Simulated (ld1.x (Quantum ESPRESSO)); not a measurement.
# Pseudopotential generation for Yb (Z = 70): ultrasoft, PBEsol, scalar-relativistic.

* Element: ytterbium
* Generator: ld1.x (Quantum ESPRESSO) 7.5
* Type: ultrasoft
* Functional: PBEsol
* Relativity: scalar-relativistic
* Frozen core: [Kr] 4d10
* Valence charge: 24
* Reference configuration: 4f13 5s2 5p6 5d0 6s0 6p0 (charge +3)
* Partial waves: 5s (bound): rcut 1.60, rcutus 1.95 bohr; 6s (bound, empty): rcut 1.60, rcutus 1.95 bohr; 5p (bound): rcut 1.90, rcutus 2.25 bohr; 6p (bound, empty): rcut 1.90, rcutus 2.25 bohr; 5d (bound, empty): rcut 2.30, rcutus 2.60 bohr; 5d channel at -1.5 Ry: rcut 2.30, rcutus 2.60 bohr; 4f (bound): rcut 0.55, rcutus 0.60 bohr; 4f channel at -2.2 Ry: rcut 0.55, rcutus 0.60 bohr
* Local potential: all-electron potential smoothed inside 1.80 bohr (lloc = -1)
* Core correction: none
* Augmentation charge: built from norm-conserving waves at rcut, not smoothed further

All-electron outer shells of the reference configuration (PBEsol, scalar-relativistic, ld1.x):

| shell | level (eV) | outermost node (bohr) | outermost maximum (bohr) |
| --- | --- | --- | --- |
| 4p | -371.98 | 0.26 | 0.48 |
| 4d | -211.69 | 0.24 | 0.49 |
| 5s | -85.84 | 0.58 | 1.07 |
| 5p | -57.15 | 0.62 | 1.21 |
| 4f | -36.05 | – | 0.48 |
| 5d | -25.01 | 0.70 | 1.67 |
| 6s | -24.04 | 1.41 | 2.66 |
| 6p | -17.83 | 1.66 | 3.20 |

Calculated quality:

| Property | Result |
| --- | --- |
| Configuration tests | test run stopped at test 1 of 7 (negative rho) |
| Lowest eigenvalue of the overlap operator | -0.06 (p channel); it is negative, so in a basis up to 400 Ry S is not positive definite and the file is unfit for use |

A Bessel basis up to 400 Ry misses an occupied level by 1.59 Ry, so cutoffs and ghosts were not judged. Its overlap operator is not positive definite in a basis up to 400 Ry (lowest eigenvalue p -0.06), so the file is unfit for use: the generalised eigenproblem breaks down once the basis is large enough, and its test numbers describe a broken file.

Generation and tests took about 2.3 s on one core of a shared server CPU.
